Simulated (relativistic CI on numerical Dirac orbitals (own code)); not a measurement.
Calculated at this level of theory: Dirac-Coulomb-Breit CI, separate exchange-only KLI orbitals for each configuration, model QED (radiative potential, 1s self-energy scaled to tabulated hydrogen-like ionisation energies), unscaled Slater integrals (own radial code, finite nucleus).

The strongest absorption lines from the ground level of an ion, among the configurations computed and to levels below about 649 eV (vacuum wavelength in Å, gf): 26.968 (5.6), 27.263 (3.3), 27.785 (0.067), 27.859 (0.056), 29.155 (0.8), 31.659 (0.31), 31.726 (0.41), 32.200 (0.38).

**Question.** Which ion is it?
A. Bk58+
B. No65+
C. Bh68+
D. No63+

**Answer.** D. No63+ has 39 electrons and the ground level 4s2 4p6 4d3 2D_3/2; the strongest line goes to 4s2 4p6 4d2 4f 2F°_5/2. The pattern of lines fixes the number of electrons, and along that sequence the line energies rise steadily with the charge (about as its square where n changes within one kind of shell, about linearly where n is kept but much faster in heavy ions where fine structure, which grows about as Z⁴, sets the gap, and irregularly where shells cross), which fixes Z. Configurations outside the model, such as inner-shell arrays, can give stronger lines. At this charge energies of transitions that change n are usually good to better than 1 %, and those within a shell (Δn = 0) to a few per cent.

LS names give the leading component of a level, which can be under half, so a name can repeat, a term be missing and a line seem to break the LS rules.

The calculation behind this took 1.7 s on one thread of Intel Xeon Platinum 8375C (Ice Lake). The host was shared with other jobs, which can slow a run.
